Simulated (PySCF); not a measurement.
Ga(Cl)3(NH3) cation (Cl3GaH3N), SMILES N.[Cl][Ga]([Cl])[Cl] (of its parts, which are bonded in the computed structure), charge +1, multiplicity 2.

Geometry optimised at PBE-D3(BJ)/def2-SVP. The multiplicity is an assumed one; no other spin state was optimised. The isomer is the one that the SMILES or the coordinates give; other isomers of the formula were not compared.

Level of theory: PBE-D3(BJ)/def2-SVP (PySCF 2.14.0).

Frequencies are harmonic and unscaled.

```
mode  ν (cm⁻¹)  IR (km/mol)  moving atoms (share of kinetic energy)
----  --------  -----------  --------------------------------------
1           45          0.0                                  H 99 %
2           82          4.9                         Cl 78 %, N 11 %
3          108         11.4                        Cl 63 %, Ga 29 %
4          116          1.1        Ga 31 %, N 28 %, Cl 26 %, H 15 %
5          121          4.7         N 47 %, H 22 %, Cl 22 %, Ga 9 %
6          154          5.2                        Cl 81 %, Ga 17 %
7          283          0.2                        Cl 77 %, Ga 23 %
8          346          8.9                         Cl 86 %, Ga 9 %
9          437         12.1                 N 59 %, Ga 21 %, H 14 %
10         471         38.0                        Cl 53 %, Ga 40 %
11         697         17.5                          H 85 %, N 14 %
12         716         59.3                          H 82 %, N 16 %
13        1271        152.1                          H 84 %, N 16 %
14        1561         42.9                                  H 95 %
15        1563         27.8                                  H 96 %
16        3337         81.6                                  H 98 %
17        3443         92.7                           H 92 %, N 8 %
18        3444        102.3                           H 92 %, N 8 %
```
